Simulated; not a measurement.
Reactions of C2H8BNSi, SMILES `C=NBC[SiH3]`.

Gas-phase electronic energies from the program, PBE0-D4/def2-TZVP geometries. CCSD(T)/CBS is the MP2 limit (def2-TZVPP, def2-QZVPP) plus CCSD(T) − MP2 in def2-TZVPP, frozen cores. This one scheme is used for every species. For As, Se outer-core shells are correlated without core-valence functions, which leaves a few kJ/mol of doubt a bond. Scalar relativity is left out up to krypton. One conformer a species, not always the lowest.

Problem. Order these by ΔE at CCSD(T)/CBS, lowest first. (Best estimate.)
A. `C=NBC[SiH3]` + `C1O[SiH2]O1` → `[SiH3]C1O[SiH2]O1` + `C=NBC`
B. `C=NBC[SiH3]` + HCl → `C=NBCCl` + SiH₄
C. `C=NBC[SiH3]` + `[AsH3]` → `[SiH3]CB[AsH2]` + `C=N`
D. `C=NBC[SiH3]` + `CCl` → `C=NBCCl` + `C[SiH3]`
E. `C=NBC[SiH3]` + `CB(F)[SiH2][AlH2]` → `[AlH2][SiH2]BC[SiH3]` + `C=NB(C)F`
F. `C=NBC[SiH3]` + `OB(F)F` → `FB(F)O[SiH3]` + `C=NBC`
G. `C=NBC[SiH3]` + H₂Se → `C=NB[SeH]` + `C[SiH3]`

Solution. F (-80.5 kJ/mol), G (-51.2 kJ/mol), D (+2.5 kJ/mol), E (+11.1 kJ/mol), A (+29.7 kJ/mol), B (+68.6 kJ/mol), C (+77.2 kJ/mol).

Largest T1 diagnostic: 0.014, for `C=NBC`.

Wall-clock times of runs on species here (2 to 15 atoms): PBE0-D4/def2-TZVPP single point (19 runs), 0.2 to 5.5 s each; CCSD(T)/def2-TZVPP single point (19 runs), 0.25 s to 17 min each. They ran on 2 to 4 threads of various AMD EPYC, Arm Neoverse and Intel Xeon processors (where recorded). Some hosts were shared with other jobs. The program was a development build.
